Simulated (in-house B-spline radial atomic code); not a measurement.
# Ionising the uranium ion U¹¹⁺ with different functionals

Computed with an all-electron radial atomic-structure program (B-spline basis): scalar-relativistic (spin-free X2C) Hamiltonian, Fermi nucleus of rms radius 5.8571 fm, spin-polarised at highest spin, spherical fractional occupations for the functionals. The ionisation energy is the difference of two self-consistent energies, [Xe] 4f14 5d10 6s2 6p1 → [Xe] 4f14 5d10 6s2, without Breit or QED terms; ε is the level of the shell that loses the electron (its least bound occupied spin orbital). There is no spin-orbit coupling in this Hamiltonian.

Hybrids are left out here: with spherical fractional occupations of an open shell their exact exchange keeps a self-interaction that integer-occupation calculations don't have.

```json
{"method": "BLYP", "rung": "GGA", "ΔSCF (eV)": "165.17", "-ε(6p) (eV)": "157.91"}
{"method": "AM05", "rung": "GGA", "ΔSCF (eV)": "165.09", "-ε(6p) (eV)": "158.01"}
{"method": "BP86", "rung": "GGA", "ΔSCF (eV)": "?", "-ε(6p) (eV)": "?"}
{"method": "revTPSS", "rung": "meta-GGA", "ΔSCF (eV)": "164.43", "-ε(6p) (eV)": "157.51"}
{"method": "SCAN", "rung": "meta-GGA", "ΔSCF (eV)": "?", "-ε(6p) (eV)": "?"}
```

Task: What does SCAN give?

Result: ΔSCF 164.85 eV, and -ε(6p) = 157.85 eV.

Task: What does BP86 give?

Result: ΔSCF 165.12 eV, and -ε(6p) = 158.03 eV.

Task: Among the functionals, which spreads more, the ΔSCF values or the orbital energies?

Result: The ΔSCF values: ΔSCF values span about 0.75 eV and the orbital energies 0.51 eV.

Task: How do they compare with the NIST value?

Result: NIST lists 173 eV ± 2.5 (tabulated theory, ground level to ground level). Errors run from -8.57 to -7.83 eV. The correlated functionals all miss on the same side by more than they spread, so the cause is common to them (spin-orbit coupling, Breit-QED terms, multiplet and fine-structure energies, or a listed next ion that isn't the cheapest removal here) and closeness doesn't rank the functionals.

Run times: 5 timed runs behind this took 0.51 to 0.92 s of wall time each (median 0.72 s), on one thread (processor not recorded).
